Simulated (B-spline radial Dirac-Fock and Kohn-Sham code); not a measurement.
**Binding energies of Np at several levels of theory**

System: atomic neptunium, [Rn] 5f2 6d3 7s2 (not the ground configuration).

The density-functional columns are spherical, spin-unpolarised Dirac-Kohn-Sham results without Breit or QED terms: −ε is minus the orbital energy of the initial state and ΔSCF the difference of two total energies. The reference in the last column comes from Dirac-Fock (average of configuration) total-energy differences with a finite nucleus, the Breit interaction including its frequency dependence, and self-energy and vacuum-polarisation corrections. All numbers are from a radial finite-basis atomic code, in eV; a selection of levels is shown. For the 1s level of heavy atoms much of the gap between ΔSCF and the reference is the Breit and QED part, -764.4 eV here; for other levels the error of the functional can be larger.

```csv
level,LDA −ε,LDA ΔSCF,Dirac-Fock
1s,118657.5,119440.7,118680.1
2s,22264.4,22414.7,22449.8
2p1/2,21507.2,21705.1,21617.3
2p3/2,17472.9,17625.1,17626.5
3s,5648.9,5694.2,5766.1
3p1/2,5298.0,5347.4,5390.1
3p3/2,4366.1,4408.0,4459.9
3d3/2,3801.0,3852.0,3869.9
3d5/2,3612.8,3661.4,3684.8
4s,1456.1,1476.0,1526.1
4p1/2,1296.4,1316.4,1355.6
4p3/2,1051.8,1069.8,1109.6
4d3/2,795.0,813.2,837.8
4d5/2,750.1,767.8,792.7
4f5/2,412.1,430.6,433.2
4f7/2,400.3,418.5,421.7
5s,333.9,343.7,360.6
5p1/2,271.0,280.5,291.6
5p3/2,211.6,220.3,232.9
5d3/2,118.6,126.5,128.1
5d5/2,109.7,117.4,119.2
5f,10.92,16.69,14.53
6s,55.63,60.89,63.97
6p1/2,36.48,41.39,41.12
6p3/2,25.78,30.29,30.30
6d,4.02,7.47,6.16
7s,5.14,7.89,6.04
```

Values without a named source are computed, but for edge energies of neutral atoms, which are taken from tables.
